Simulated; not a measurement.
Steps of a relaxation of `C[CH2][In]([OH])[OH]` with RKS PBE-D4/def2-SVP.

```sh
$ dft run in.yaml --threads 4 --pin off --events-out ev --progress --plain --max-ram 10444MiB
```

```yaml
crystal:
  periodic: [false, false, false]
  atoms:
    - {symbol: C, position_ang: [-1.316300, 0.260000, -0.485600]}
    - {symbol: C, position_ang: [-0.044400, 1.039000, -0.418400]}
    - {symbol: In, position_ang: [1.698400, -0.626100, 0.701600]}
    - {symbol: O, position_ang: [1.169100, -0.219400, 2.052000]}
    - {symbol: O, position_ang: [1.847200, -1.290100, -0.686400]}
    - {symbol: H, position_ang: [-2.134000, 0.973600, -0.962700]}
    - {symbol: H, position_ang: [-1.666500, 0.020900, 0.527200]}
    - {symbol: H, position_ang: [-1.205000, -0.595400, -1.116600]}
    - {symbol: H, position_ang: [-0.147200, 1.973700, 0.244000]}
    - {symbol: H, position_ang: [0.302100, 1.325000, -1.412600]}
    - {symbol: H, position_ang: [0.408700, -0.952100, 2.117400]}
    - {symbol: H, position_ang: [1.164700, -1.964200, -0.525900]}
basis:
  gaussian: {orbitals: def2-SVP}
hamiltonian: {xc: pbe, dispersion: d4}
relax: {f_tol: 0.03, max_steps: 200}
```

Positions (Å) and forces (eV/Å) along the path, 11 of 16 steps:

```xyz
12
step=1 energy=-11430.6170 eV
C    -1.316    0.260   -0.486   -1.202    2.820   -0.224
C    -0.044    1.039   -0.418    1.683    0.633    1.728
In    1.698   -0.626    0.702    7.690    5.848   -6.688
O     1.169   -0.219    2.052  -12.822    5.774   30.028
O     1.847   -1.290   -0.686    3.343  -12.398  -23.231
H    -2.134    0.974   -0.963    0.537   -1.415    0.578
H    -1.667    0.021    0.527   -0.414   -0.453    0.302
H    -1.205   -0.595   -1.117   -0.200   -1.382   -0.761
H    -0.147    1.974    0.244    0.059   -0.810   -0.748
H     0.302    1.325   -1.413    0.198    0.321   -0.543
H     0.409   -0.952    2.117    1.189    2.404    1.622
H     1.165   -1.964   -0.526   -0.060   -1.342   -2.064
12
step=2 energy=-11438.9251 eV
C    -1.319    0.283   -0.487   -0.687    1.172   -0.114
C    -0.018    1.039   -0.402    0.936    0.576    0.776
In    1.715   -0.559    0.673    2.217    6.011   -2.360
O     1.103   -0.184    2.236   -4.642   -0.001   10.287
O     1.881   -1.375   -0.844    1.374   -5.883   -8.292
H    -2.135    0.956   -0.957    0.528   -0.828    0.404
H    -1.674    0.016    0.527   -0.268   -0.281    0.028
H    -1.211   -0.603   -1.120   -0.218   -0.568   -0.230
H    -0.145    1.967    0.235    0.240   -0.520   -0.392
H     0.306    1.331   -1.414    0.274    0.159   -0.141
H     0.398   -0.923    2.181    0.373    1.343    1.544
H     1.174   -2.005   -0.596   -0.128   -1.181   -1.510
12
step=5 energy=-11443.7071 eV
C    -1.307    0.312   -0.484    0.018    0.001   -0.059
C    -0.014    1.136   -0.430   -0.253    0.352   -0.357
In    1.468   -0.141    0.449   -0.126   -0.401    0.100
O     1.119   -0.329    2.496    0.237   -0.187   -0.518
O     2.001   -1.625   -0.919   -0.385    0.016    0.664
H    -2.117    0.921   -0.940   -0.073   -0.029   -0.006
H    -1.671    0.008    0.522    0.057   -0.002   -0.030
H    -1.211   -0.604   -1.112    0.032    0.091    0.093
H    -0.124    2.026    0.209   -0.011    0.242   -0.047
H     0.331    1.408   -1.444   -0.028    0.193    0.008
H     0.378   -0.965    2.394    0.005   -0.108    0.464
H     1.224   -2.202   -0.706    0.526   -0.167   -0.312
12
step=6 energy=-11443.9556 eV
C    -1.332    0.352   -0.507   -0.238    0.428   -0.185
C    -0.057    1.204   -0.471   -0.059    0.104    0.002
In    1.326   -0.169    0.425    0.200   -0.536    0.135
O     1.211   -0.401    2.480   -0.774   -0.745   -0.269
O     2.064   -1.659   -0.826   -0.949   -0.472    0.449
H    -2.162    0.942   -0.960   -0.049   -0.136    0.036
H    -1.675    0.045    0.502    0.007    0.001    0.038
H    -1.218   -0.562   -1.124    0.021   -0.062   -0.050
H    -0.153    2.095    0.175   -0.037    0.090   -0.079
H     0.302    1.479   -1.476   -0.026    0.127   -0.078
H     0.430   -1.029    2.562    0.933    0.617    0.127
H     1.340   -2.352   -0.747    0.973    0.583   -0.125
12
step=7 energy=-11444.1143 eV
C    -1.408    0.420   -0.554    0.132    0.204   -0.002
C    -0.086    1.215   -0.486   -0.289    0.011   -0.024
In    1.246   -0.222    0.425    0.171   -0.225    0.051
O     1.286   -0.459    2.470   -0.394   -0.372   -0.160
O     2.112   -1.672   -0.761   -0.492   -0.204    0.237
H    -2.239    1.010   -1.005    0.078   -0.031    0.029
H    -1.741    0.107    0.458   -0.094    0.024   -0.013
H    -1.292   -0.501   -1.160   -0.082   -0.015   -0.072
H    -0.161    2.112    0.155   -0.005    0.040   -0.015
H     0.290    1.498   -1.484    0.026    0.042   -0.060
H     0.569   -1.119    2.647    0.460    0.286    0.087
H     1.500   -2.444   -0.670    0.491    0.238   -0.058
12
step=8 energy=-11444.2087 eV
C    -1.462    0.463   -0.585    0.077    0.172   -0.024
C    -0.112    1.199   -0.485   -0.159   -0.112    0.011
In    1.193   -0.279    0.431    0.049    0.025   -0.027
O     1.309   -0.450    2.470   -0.234   -0.283   -0.024
O     2.114   -1.659   -0.775   -0.337   -0.307    0.151
H    -2.256    1.099   -1.038    0.035    0.003    0.006
H    -1.836    0.150    0.413   -0.036    0.028   -0.020
H    -1.388   -0.451   -1.211   -0.028    0.011   -0.031
H    -0.160    2.098    0.158   -0.010    0.019    0.012
H     0.299    1.479   -1.473   -0.009    0.015   -0.045
H     0.703   -1.178    2.739    0.290    0.172    0.016
H     1.672   -2.526   -0.610    0.362    0.257   -0.025
12
step=9 energy=-11444.2838 eV
C    -1.506    0.506   -0.612    0.044    0.039   -0.001
C    -0.138    1.200   -0.495   -0.119   -0.040   -0.018
In    1.177   -0.272    0.424   -0.026   -0.130    0.042
O     1.312   -0.474    2.461   -0.246   -0.270   -0.010
O     2.101   -1.678   -0.747   -0.313   -0.366    0.149
H    -2.272    1.169   -1.070    0.040    0.032   -0.002
H    -1.905    0.199    0.380    0.003    0.024   -0.035
H    -1.456   -0.407   -1.244   -0.007    0.035    0.009
H    -0.177    2.101    0.147    0.016    0.009    0.013
H     0.277    1.480   -1.481    0.012    0.009   -0.014
H     0.858   -1.302    2.742    0.288    0.245   -0.087
H     1.805   -2.578   -0.470    0.308    0.413   -0.046
12
step=11 energy=-11444.4446 eV
C    -1.578    0.579   -0.661   -0.084    0.042   -0.035
C    -0.176    1.178   -0.510   -0.015   -0.059    0.061
In    1.078   -0.327    0.439   -0.006    0.004   -0.018
O     1.223   -0.515    2.463   -0.104   -0.284    0.096
O     1.984   -1.727   -0.727   -0.043   -0.308    0.094
H    -2.284    1.307   -1.118    0.018    0.010    0.000
H    -2.015    0.284    0.317   -0.007    0.000   -0.021
H    -1.583   -0.320   -1.313    0.005    0.014    0.024
H    -0.172    2.074    0.138    0.002    0.043   -0.001
H     0.270    1.443   -1.487    0.051    0.007   -0.007
H     1.216   -1.457    2.743    0.114    0.275   -0.119
H     2.113   -2.575   -0.249    0.069    0.257   -0.075
12
step=12 energy=-11444.4895 eV
C    -1.628    0.628   -0.682    0.107   -0.168    0.069
C    -0.204    1.159   -0.487    0.004    0.113   -0.167
In    1.071   -0.364    0.401   -0.123   -0.096    0.047
O     1.155   -0.549    2.431    0.024   -0.208    0.021
O     1.958   -1.831   -0.705   -0.019   -0.029    0.099
H    -2.293    1.373   -1.173    0.074    0.007    0.014
H    -2.095    0.358    0.288   -0.044    0.011   -0.040
H    -1.628   -0.285   -1.312   -0.116    0.005   -0.041
H    -0.190    2.049    0.169    0.091    0.031    0.065
H     0.270    1.436   -1.451   -0.034    0.028    0.010
H     1.382   -1.467    2.691    0.034    0.182   -0.039
H     2.278   -2.562   -0.137    0.002    0.124   -0.039
12
step=13 energy=-11444.5186 eV
C    -1.663    0.659   -0.697   -0.039    0.072   -0.029
C    -0.215    1.122   -0.505   -0.029   -0.053    0.007
In    0.991   -0.431    0.431   -0.001    0.004   -0.020
O     1.075   -0.644    2.455    0.017   -0.003   -0.026
O     1.959   -1.845   -0.673    0.008    0.022    0.039
H    -2.271    1.459   -1.173   -0.016    0.003   -0.004
H    -2.159    0.410    0.264    0.021   -0.009   -0.011
H    -1.740   -0.232   -1.354    0.019   -0.001    0.018
H    -0.152    2.015    0.149    0.012   -0.013    0.015
H     0.270    1.374   -1.469    0.013   -0.027    0.016
H     1.562   -1.453    2.706    0.005   -0.001   -0.005
H     2.419   -2.488   -0.100   -0.010    0.005    0.000
12
step=16 energy=-11444.5219 eV
C    -1.697    0.686   -0.719    0.022    0.006    0.003
C    -0.238    1.096   -0.497   -0.021    0.006   -0.007
In    0.963   -0.459    0.436    0.015    0.010    0.006
O     1.124   -0.663    2.455   -0.004   -0.028    0.013
O     2.004   -1.838   -0.639   -0.008   -0.015   -0.018
H    -2.273    1.509   -1.197    0.007   -0.010    0.006
H    -2.212    0.439    0.231   -0.004    0.004   -0.001
H    -1.787   -0.199   -1.383   -0.004    0.002   -0.004
H    -0.154    1.980    0.166   -0.003    0.001   -0.002
H     0.272    1.340   -1.450   -0.004    0.000    0.001
H     1.640   -1.461    2.681   -0.005    0.024   -0.002
H     2.435   -2.485   -0.050    0.008    0.000    0.005
```

Hardware: 4 threads of an Arm Neoverse V1 on a shared host. Wall time 25 s, peak host memory 0.17 GiB.
